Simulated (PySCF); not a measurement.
Isomers of C6H5F5O, mass 188.026 u with the commonest isotopes. Computed with PBE0/pcSseg-1 in PySCF (dipole) on a GFN2-xTB geometry, gas phase. One conformer each, none proved a minimum here; rigid rotors.

Question: Order these by rotational constant C, smallest first.
A. `[CH2:1]=[CH:2][C@@:3]([F:4])([CH2:5][C:6]([F:7])([F:8])[F:9])[C:10](=[O:11])[F:12]` with C1–C2–C3–F4 0°, C2–C3–C5–C6 -47°, C2–C3–C10–O11 108°
B. `[CH2:1]=[C:2]([O:3]/[CH:4]=[CH:5]\[C:6]([F:7])([F:8])[F:9])[CH:10]([F:11])[F:12]` with C1–C2–O3–C4 -20°, C2–O3–C4–C5 170°, C1–C2–C10–F11 -37°
C. `[O:1]=[C:2]([F:3])[C@:4]1([F:5])[CH2:6][C@@H:7]([C:8]([F:9])([F:10])[F:11])[CH2:12]1` with O1–C2–C4–F5 0°, C2–C4–C6–C7 -106°, C4–C6–C7–C8 -130°, C6–C7–C12–C4 11°, C2–C4–C12–C7 106°

Answer: B (387.1 MHz), C (474.9 MHz), A (592.1 MHz).

Question: Order these by radius of gyration √(Σ m r²/M), largest first.
A. `[CH2:1]=[CH:2][C@@:3]([F:4])([CH2:5][C:6]([F:7])([F:8])[F:9])[C:10](=[O:11])[F:12]` with C1–C2–C3–F4 0°, C2–C3–C5–C6 -47°, C2–C3–C10–O11 108°
B. `[O:1]=[C:2]([F:3])[C@:4]1([F:5])[CH2:6][C@@H:7]([C:8]([F:9])([F:10])[F:11])[CH2:12]1` with O1–C2–C4–F5 0°, C2–C4–C6–C7 -106°, C4–C6–C7–C8 -130°, C6–C7–C12–C4 11°, C2–C4–C12–C7 106°
C. `[CH2:1]=[C:2]([O:3]/[CH:4]=[CH:5]\[C:6]([F:7])([F:8])[F:9])[CH:10]([F:11])[F:12]` with C1–C2–O3–C4 -20°, C2–O3–C4–C5 170°, C1–C2–C10–F11 -37°

Answer: C (2.726 Å), B (2.471 Å), A (2.295 Å).

Question: Order these by out-of-plane moment Σ m c² = (Ia + Ib − Ic)/2, largest first.
A. `[O:1]=[C:2]([F:3])[C@:4]1([F:5])[CH2:6][C@@H:7]([C:8]([F:9])([F:10])[F:11])[CH2:12]1` with O1–C2–C4–F5 0°, C2–C4–C6–C7 -106°, C4–C6–C7–C8 -130°, C6–C7–C12–C4 11°, C2–C4–C12–C7 106°
B. `[CH2:1]=[CH:2][C@@:3]([F:4])([CH2:5][C:6]([F:7])([F:8])[F:9])[C:10](=[O:11])[F:12]` with C1–C2–C3–F4 0°, C2–C3–C5–C6 -47°, C2–C3–C10–O11 108°
C. `[CH2:1]=[C:2]([O:3]/[CH:4]=[CH:5]\[C:6]([F:7])([F:8])[F:9])[CH:10]([F:11])[F:12]` with C1–C2–O3–C4 -20°, C2–O3–C4–C5 170°, C1–C2–C10–F11 -37°

Answer: B (136.44 u·Å²), C (92.11 u·Å²), A (84.00 u·Å²).

| SMILES | point group | Ia (u·Å²) | Ib (u·Å²) | Ic (u·Å²) | κ | μa (D) | μb (D) | μc (D) |
| --- | --- | --- | --- | --- | --- | --- | --- | --- |
| O=C(F)[C@]1(F)C[C@@H](C(F)(F)F)C1 | Cs | 252.81 | 979.28 | 1064.08 | -0.95 | 1.03 | 0.96 | 0.01 |
| C=C(O/C=C\C(F)(F)F)C(F)F | C1 | 255.26 | 1234.50 | 1305.55 | -0.97 | 0.34 | 3.25 | 0.58 |
| C=C[C@@](F)(CC(F)(F)F)C(=O)F | C1 | 346.59 | 779.86 | 853.58 | -0.87 | 0.69 | 0.16 | 1.32 |

Timing: 3 timed runs behind this (PBE0/pcSseg-1 NMR shielding; inputs of 17 atoms) needed 62 s to 2.1 min of wall time each, on one thread of Arm Neoverse V1 (where recorded). Some hosts were shared with other jobs.
